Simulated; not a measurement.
**Molecular dynamics of F₄H₂SSi**

Input file:

```yaml
crystal:
  periodic: [false, false, false]
  atoms:
    - { symbol: Si, position_ang: [-0.4696, 0.1829, -0.6638] }
    - { symbol: F, position_ang: [-0.4703, -1.4368, 0.511] }
    - { symbol: F, position_ang: [-0.2984, 1.5896, -1.3864] }
    - { symbol: F, position_ang: [-2.0354, 0.1192, -0.5099] }
    - { symbol: F, position_ang: [0.3358, -0.7352, -1.6622] }
    - { symbol: H, position_ang: [0.1492, -0.8877, 1.3831] }
    - { symbol: S, position_ang: [0.8126, 0.7744, 1.4242] }
    - { symbol: H, position_ang: [1.976, 0.3936, 0.9041] }
magnetization:
  spin_polarized: true
basis:
  gaussian: { orbitals: STO-3G }
hamiltonian:
  xc: b3lyp
md:
  timestep: 0.5
  n_steps: 150
  ensemble: nve
  temperature: 1000.0
  initial_velocities: maxwell_boltzmann
  seed: 334723
```

Run as:

```bash
$ dft run input.yaml --threads 1 --pin off --max-ram 2048MiB --backend cpu --events-out ev --progress --plain --runs-dir out
```

It starts from a rough guess of a transition structure, not a stationary point.

Output, in part (one step line in 6, the closing report, with atoms numbered from 0):

```
md step     0: t =     0.00 fs  T =  1000.0 K  F+E_penalty+E_count = -29243.15282779 eV  E_kin = 0.775560 eV  conserved = -29242.37726780 eV  (23 SCF iters)
md step     6: t =     3.00 fs  T =  1080.9 K  F+E_penalty+E_count = -29243.21664400 eV  E_kin = 0.838324 eV  conserved = -29242.37831954 eV  (27 SCF iters)
md step    12: t =     6.00 fs  T =  1086.5 K  F+E_penalty+E_count = -29243.22104125 eV  E_kin = 0.842652 eV  conserved = -29242.37838946 eV  (28 SCF iters)
md step    18: t =     9.00 fs  T =  1064.6 K  F+E_penalty+E_count = -29243.20332634 eV  E_kin = 0.825696 eV  conserved = -29242.37763044 eV  (28 SCF iters)
md step    24: t =    12.00 fs  T =  1307.6 K  F+E_penalty+E_count = -29243.39300241 eV  E_kin = 1.014115 eV  conserved = -29242.37888780 eV  (28 SCF iters)
md step    30: t =    15.00 fs  T =  1148.5 K  F+E_penalty+E_count = -29243.26891048 eV  E_kin = 0.890695 eV  conserved = -29242.37821523 eV  (28 SCF iters)
md step    36: t =    18.00 fs  T =   913.8 K  F+E_penalty+E_count = -29243.08670978 eV  E_kin = 0.708669 eV  conserved = -29242.37804059 eV  (27 SCF iters)
md step    42: t =    21.00 fs  T =   580.6 K  F+E_penalty+E_count = -29242.82835288 eV  E_kin = 0.450318 eV  conserved = -29242.37803489 eV  (29 SCF iters)
md step    48: t =    24.00 fs  T =   600.0 K  F+E_penalty+E_count = -29242.84505165 eV  E_kin = 0.465309 eV  conserved = -29242.37974261 eV  (29 SCF iters)
md step    54: t =    27.00 fs  T =   547.2 K  F+E_penalty+E_count = -29242.80192966 eV  E_kin = 0.424388 eV  conserved = -29242.37754170 eV  (27 SCF iters)
md step    60: t =    30.00 fs  T =   737.7 K  F+E_penalty+E_count = -29242.95024290 eV  E_kin = 0.572110 eV  conserved = -29242.37813262 eV  (28 SCF iters)
md step    66: t =    33.00 fs  T =   919.9 K  F+E_penalty+E_count = -29243.09269426 eV  E_kin = 0.713450 eV  conserved = -29242.37924383 eV  (27 SCF iters)
md step    72: t =    36.00 fs  T =  1113.4 K  F+E_penalty+E_count = -29243.24316319 eV  E_kin = 0.863485 eV  conserved = -29242.37967814 eV  (27 SCF iters)
md step    78: t =    39.00 fs  T =  1064.0 K  F+E_penalty+E_count = -29243.20323542 eV  E_kin = 0.825158 eV  conserved = -29242.37807729 eV  (28 SCF iters)
md step    84: t =    42.00 fs  T =   953.4 K  F+E_penalty+E_count = -29243.11722513 eV  E_kin = 0.739429 eV  conserved = -29242.37779613 eV  (27 SCF iters)
md step    90: t =    45.00 fs  T =   931.3 K  F+E_penalty+E_count = -29243.10132202 eV  E_kin = 0.722305 eV  conserved = -29242.37901690 eV  (27 SCF iters)
md step    96: t =    48.00 fs  T =  1181.8 K  F+E_penalty+E_count = -29243.29757774 eV  E_kin = 0.916519 eV  conserved = -29242.38105856 eV  (27 SCF iters)
md step   102: t =    51.00 fs  T =  1139.6 K  F+E_penalty+E_count = -29243.26118451 eV  E_kin = 0.883838 eV  conserved = -29242.37734687 eV  (29 SCF iters)
md step   108: t =    54.00 fs  T =  1376.1 K  F+E_penalty+E_count = -29243.44645489 eV  E_kin = 1.067256 eV  conserved = -29242.37919880 eV  (27 SCF iters)
md step   114: t =    57.00 fs  T =  1074.7 K  F+E_penalty+E_count = -29243.21030816 eV  E_kin = 0.833519 eV  conserved = -29242.37678886 eV  (27 SCF iters)
md step   120: t =    60.00 fs  T =  1053.8 K  F+E_penalty+E_count = -29243.19757786 eV  E_kin = 0.817283 eV  conserved = -29242.38029499 eV  (28 SCF iters)
md step   126: t =    63.00 fs  T =   595.2 K  F+E_penalty+E_count = -29242.83859749 eV  E_kin = 0.461631 eV  conserved = -29242.37696677 eV  (28 SCF iters)
md step   132: t =    66.00 fs  T =   741.1 K  F+E_penalty+E_count = -29242.95496041 eV  E_kin = 0.574785 eV  conserved = -29242.38017528 eV  (27 SCF iters)
md step   138: t =    69.00 fs  T =   552.8 K  F+E_penalty+E_count = -29242.80507995 eV  E_kin = 0.428717 eV  conserved = -29242.37636332 eV  (28 SCF iters)
md step   144: t =    72.00 fs  T =   660.8 K  F+E_penalty+E_count = -29242.89018671 eV  E_kin = 0.512478 eV  conserved = -29242.37770832 eV  (29 SCF iters)
md step   150: t =    75.00 fs  T =   891.9 K  F+E_penalty+E_count = -29243.07146133 eV  E_kin = 0.691755 eV  conserved = -29242.37970623 eV  (26 SCF iters)
Total energy: -29243.07161095 eV, -1074.6630600366 hartree
Atom 0 at    -0.308939     0.228082    -0.604616 Å, force    -1.164068     0.518086     0.226349 eV/Å
Atom 1 at    -0.194372    -1.694288     0.378474 Å, force     0.602191     0.285012     2.367884 eV/Å
Atom 2 at    -0.115010     1.708749    -1.336337 Å, force     0.364983    -0.841652    -0.570966 eV/Å
Atom 3 at    -1.967750     0.342579    -0.380011 Å, force     1.110526    -0.803049    -0.064854 eV/Å
Atom 4 at     0.039972    -0.999852    -1.710300 Å, force    -0.014293     1.591871     0.299563 eV/Å
Atom 5 at     0.226877    -1.474847     1.323940 Å, force    -0.884242     0.108270    -2.016531 eV/Å
Atom 6 at     0.536556     0.840974     1.372541 Å, force     0.516878    -0.748376    -0.227026 eV/Å
Atom 7 at     1.845213     0.989700     0.970007 Å, force    -0.531975    -0.110163    -0.014420 eV/Å
Dipole moment:     0.353662    -0.341865     0.237216 e Å
```

The run went to its last step. The conserved energy stayed within 0.57 meV per atom of its start (net change -0.3 meV per atom), so the integration is sound. A run of 0.075 ps of so small a system gives no equilibrium averages. The orbitals stay closed-shell, which can raise the energy where a bond breaks towards radicals; this wasn't checked here. Limits of this set-up: minimal basis.

The step under study would form Si1–S7, F2–H6 and break Si1–F2, H6–S7. These pairs go: Si1–S7 2.52 → 2.24 Å, F2–H6 1.20 → 1.06 Å, Si1–F2 2.00 → 2.16 Å, H6–S7 1.79 → 2.34 Å. In the last frame they stand as after the step (other bonds may differ from the relaxed reactants and products). These pairs come and go: their bonding changes 18 times, last at 74 of 75 fs, so the outcome isn't settled. It ends as F3HSSi + FH. Pairs count as bonded within 1.25 times the sum of covalent radii (0.12 Å more for H–H).

Last frame:

```xyz
8
Properties=species:S:1:pos:R:3
Si -0.309 0.228 -0.605
F -0.194 -1.694 0.379
F -0.115 1.709 -1.336
F -1.968 0.343 -0.380
F 0.040 -1.000 -1.710
H 0.227 -1.475 1.324
S 0.537 0.841 1.373
H 1.845 0.990 0.970
```

Time of the run: 9 min on 1 thread of Arm Neoverse V1, on a shared host, peak memory 0.16 GiB.
